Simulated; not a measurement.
Species: (HSiO1.5)12 cage, 6-membered prism (charge 0, multiplicity 1).

Level of theory: the program with PBE0-D3(BJ)/def2-SVP // PBE-D3(BJ)/def2-SVP.

Input:
```yaml
crystal:
  periodic: [false, false, false]
  atoms:
    - { symbol: Si, position_ang: [3.100776, 0.099264, 1.628717] }
    - { symbol: Si, position_ang: [1.752172, 2.979172, 1.5275] }
    - { symbol: Si, position_ang: [-1.422418, 2.509473, 1.568461] }
    - { symbol: Si, position_ang: [-3.100445, -0.099157, 1.629163] }
    - { symbol: Si, position_ang: [-1.751865, -2.979181, 1.527661] }
    - { symbol: Si, position_ang: [1.422542, -2.509595, 1.568186] }
    - { symbol: Si, position_ang: [3.452128, 0.020491, -1.53244] }
    - { symbol: Si, position_ang: [1.632824, 2.635536, -1.633402] }
    - { symbol: Si, position_ang: [-1.473704, 2.501942, -1.560958] }
    - { symbol: Si, position_ang: [-3.452352, -0.020265, -1.531922] }
    - { symbol: Si, position_ang: [-1.63308, -2.63561, -1.633294] }
    - { symbol: Si, position_ang: [1.473435, -2.502029, -1.561297] }
    - { symbol: O, position_ang: [2.64037, 1.65, 1.970135] }
    - { symbol: O, position_ang: [1.759586, -0.884978, 1.714937] }
    - { symbol: O, position_ang: [3.751684, 0.00306, 0.102209] }
    - { symbol: O, position_ang: [0.166034, 2.749342, 1.952378] }
    - { symbol: O, position_ang: [1.883406, 3.24557, -0.107449] }
    - { symbol: O, position_ang: [-1.758977, 0.88475, 1.715513] }
    - { symbol: O, position_ang: [-1.735959, 2.996936, 0.007231] }
    - { symbol: O, position_ang: [-2.64038, -1.650119, 1.969968] }
    - { symbol: O, position_ang: [-3.751557, -0.002218, 0.102789] }
    - { symbol: O, position_ang: [-0.165836, -2.748974, 1.952788] }
    - { symbol: O, position_ang: [-1.882773, -3.245815, -0.107267] }
    - { symbol: O, position_ang: [1.735271, -2.997269, 0.006878] }
    - { symbol: O, position_ang: [2.729162, 1.446113, -1.972252] }
    - { symbol: O, position_ang: [2.472378, -1.247433, -1.956922] }
    - { symbol: O, position_ang: [0.101664, 1.98734, -1.719167] }
    - { symbol: O, position_ang: [-2.472692, 1.24752, -1.957148] }
    - { symbol: O, position_ang: [-2.729515, -1.446059, -1.971317] }
    - { symbol: O, position_ang: [-0.101921, -1.987547, -1.719939] }
    - { symbol: H, position_ang: [4.139734, -0.310354, 2.606132] }
    - { symbol: H, position_ang: [2.285825, 4.158824, 2.247702] }
    - { symbol: H, position_ang: [-2.269707, 3.315565, 2.483927] }
    - { symbol: H, position_ang: [-4.139176, 0.31037, 2.606865] }
    - { symbol: H, position_ang: [-2.285454, -4.158826, 2.247926] }
    - { symbol: H, position_ang: [2.27001, -3.315823, 2.483369] }
    - { symbol: H, position_ang: [4.740646, -0.094472, -2.254315] }
    - { symbol: H, position_ang: [1.811799, 3.736319, -2.612469] }
    - { symbol: H, position_ang: [-1.754639, 3.649058, -2.461252] }
    - { symbol: H, position_ang: [-4.741018, 0.094449, -2.253577] }
    - { symbol: H, position_ang: [-1.812748, -3.736279, -2.612362] }
    - { symbol: H, position_ang: [1.754767, -3.648974, -2.461673] }
basis:
  gaussian: { orbitals: def2-svp }
hamiltonian:
  xc: pbe0
  dispersion: d3bj
output:
  orbitals: { seedname: orb }
  forces: true
scf:
  lower_state_search: light
magnetization:
  spin_polarized: false
```

Output:

```
Functional definition: PBE0
4872 factors; integrals over basis functions are off by at most 1.1e-3 eV
mean field evaluation 1: about -131433.6616 eV, gradient 1.7e2 eV
mean field evaluation 2: about -131374.4868 eV, gradient 2.5e2 eV
mean field evaluation 4: about -131484.1272 eV, gradient 8.5e0 eV
mean field evaluation 8: about -131484.3853 eV, gradient 2.6e-1 eV
mean field evaluation 16: about -131484.3855 eV, gradient 5.0e-4 eV
mean field -131484.38545835 eV, -4831.9620422768 hartree, gradient 2.0e-5 eV, S^2 0.000000; 0 other end points of the search recorded, 0 dependent functions left out
reference -131484.38552135 eV, -4831.9620445921 hartree; 162, 162 occupied and 366, 366 virtual orbitals, 4872 factors
Total energy: -131486.49933438 eV, -4832.0397257883 hartree
Atom 0 at     3.100776     0.099264     1.628717 Å, force    -0.167796     0.112653    -0.117320 eV/Å
Atom 1 at     1.752172     2.979172     1.527500 Å, force    -0.072031    -0.174240    -0.036831 eV/Å
Atom 2 at    -1.422418     2.509473     1.568461 Å, force     0.189850    -0.138002    -0.106996 eV/Å
Atom 3 at    -3.100445    -0.099157     1.629163 Å, force     0.167983    -0.112633    -0.117321 eV/Å
Atom 4 at    -1.751865    -2.979181     1.527661 Å, force     0.071939     0.174234    -0.036715 eV/Å
Atom 5 at     1.422542    -2.509595     1.568186 Å, force    -0.189713     0.137960    -0.106777 eV/Å
Atom 6 at     3.452128     0.020491    -1.532440 Å, force    -0.178277     0.025405     0.050426 eV/Å
Atom 7 at     1.632824     2.635536    -1.633402 Å, force     0.009811    -0.197306     0.122746 eV/Å
Atom 8 at    -1.473704     2.501942    -1.560958 Å, force     0.026621    -0.224199     0.105588 eV/Å
Atom 9 at    -3.452352    -0.020265    -1.531922 Å, force     0.178189    -0.025357     0.050318 eV/Å
Atom 10 at    -1.633080    -2.635610    -1.633294 Å, force    -0.009679     0.197317     0.122770 eV/Å
Atom 11 at     1.473435    -2.502029    -1.561297 Å, force    -0.026822     0.224267     0.105834 eV/Å
Atom 12 at     2.640370     1.650000     1.970135 Å, force    -0.178173    -0.084745    -0.329121 eV/Å
Atom 13 at     1.759586    -0.884978     1.714937 Å, force     0.351901    -0.225763    -0.143810 eV/Å
Atom 14 at     3.751684     0.003060     0.102209 Å, force    -0.390245     0.038022    -0.042673 eV/Å
Atom 15 at     0.166034     2.749342     1.952378 Å, force     0.010151    -0.023132    -0.334619 eV/Å
Atom 16 at     1.883406     3.245570    -0.107449 Å, force    -0.163514    -0.354017     0.039565 eV/Å
Atom 17 at    -1.758977     0.884750     1.715513 Å, force    -0.352617     0.226219    -0.144092 eV/Å
Atom 18 at    -1.735959     2.996936     0.007231 Å, force     0.216664    -0.369724     0.001569 eV/Å
Atom 19 at    -2.640380    -1.650119     1.969968 Å, force     0.178366     0.084909    -0.328732 eV/Å
Atom 20 at    -3.751557    -0.002218     0.102789 Å, force     0.390182    -0.038429    -0.042898 eV/Å
Atom 21 at    -0.165836    -2.748974     1.952788 Å, force    -0.010090     0.022761    -0.335081 eV/Å
Atom 22 at    -1.882773    -3.245815    -0.107267 Å, force     0.163048     0.354073     0.039514 eV/Å
Atom 23 at     1.735271    -2.997269     0.006878 Å, force    -0.216131     0.369640     0.001435 eV/Å
Atom 24 at     2.729162     1.446113    -1.972252 Å, force    -0.151290    -0.090478     0.317680 eV/Å
Atom 25 at     2.472378    -1.247433    -1.956922 Å, force    -0.019059     0.012420     0.336056 eV/Å
Atom 26 at     0.101664     1.987340    -1.719167 Å, force    -0.013387     0.393578     0.143790 eV/Å
Atom 27 at    -2.472692     1.247520    -1.957148 Å, force     0.019296    -0.012427     0.337074 eV/Å
Atom 28 at    -2.729515    -1.446059    -1.971317 Å, force     0.151423     0.090444     0.317045 eV/Å
Atom 29 at    -0.101921    -1.987547    -1.719939 Å, force     0.013308    -0.393511     0.144256 eV/Å
Atom 30 at     4.139734    -0.310354     2.606132 Å, force    -0.163969     0.047054    -0.150890 eV/Å
Atom 31 at     2.285825     4.158824     2.247702 Å, force    -0.085490    -0.179682    -0.116663 eV/Å
Atom 32 at    -2.269707     3.315565     2.483927 Å, force     0.122728    -0.133574    -0.145195 eV/Å
Atom 33 at    -4.139176     0.310370     2.606865 Å, force     0.164021    -0.047017    -0.151004 eV/Å
Atom 34 at    -2.285454    -4.158826     2.247926 Å, force     0.085528     0.179686    -0.116670 eV/Å
Atom 35 at     2.270010    -3.315823     2.483369 Å, force    -0.122833     0.133601    -0.145093 eV/Å
Atom 36 at     4.740646    -0.094472    -2.254315 Å, force    -0.195973     0.013379     0.114510 eV/Å
Atom 37 at     1.811799     3.736319    -2.612469 Å, force    -0.042150    -0.163941     0.151700 eV/Å
Atom 38 at    -1.754639     3.649058    -2.461252 Å, force     0.054267    -0.175064     0.140217 eV/Å
Atom 39 at    -4.741018     0.094449    -2.253577 Å, force     0.196022    -0.013314     0.114535 eV/Å
Atom 40 at    -1.812748    -3.736279    -2.612362 Å, force     0.042245     0.163965     0.151704 eV/Å
Atom 41 at     1.754767    -3.648974    -2.461673 Å, force    -0.054304     0.174967     0.140166 eV/Å
Dipole moment:     0.000061    -0.000090    -0.000763 e Å
```
